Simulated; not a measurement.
CH$_{4}$BFS. The species carries charge 0 and has multiplicity 1. The bonds changed during the relaxation, so this is another structure than the one it started from.

Cartesian coordinates in Å:
```
B -0.7569 0.0041 -0.5960
C 0.1740 -0.6114 0.4714
F 0.8065 -1.7889 0.2727
S 1.1370 0.7958 -0.3525
H -1.5826 0.7947 -0.2528
H -0.7665 -0.5030 -1.6771
H 0.1016 -0.4027 1.5366
H 0.8869 1.7114 0.5977
```

Question: What are the harmonic wavenumbers in cm⁻¹ at PBE0-D4/def2-TZVP (finite differences of forces, unscaled)? (Estimate.)

Answer: Computed: 288, 341, 376, 453, 600, 738, 789, 835, 925, 1008, 1046, 1155, 1231, 1375, 2587, 2680, 2712, 3154.

Question: Is this a minimum?

Answer: Yes, all 18 modes are real.

Question: Give the ideal-gas thermochemistry at 298.15 K and 1 bar (rigid rotor, harmonic oscillator; point group C1, symmetry number 1).

Answer: Zero-point energy 133.3 kJ/mol; H(298) − E = 148.4 kJ/mol; entropy 292.8 J/(mol·K), of which translation 163.2, rotation 104.3, vibration 25.3; G(298) − E = 61.1 kJ/mol.

Question: And at 400, 500, 600, 800 and 1000 K?

Answer: 
```csv
T (K),H − E (kJ/mol),S (J/mol/K),G − E (kJ/mol)
400,157.4,318.6,30.0
500,167.8,341.6,-3.1
600,179.3,362.6,-38.3
800,205.0,399.5,-114.6
1000,233.3,431.0,-197.7
```

Wall-clock times of runs on this molecule (8 atoms): PBE0-D4/def2-TZVP relaxation, 30 s; PBE0-D4/def2-TZVP vibrational analysis, 1.8 min. They ran on 2 threads of Arm Neoverse V1. The hosts were shared, and the program was a development build.
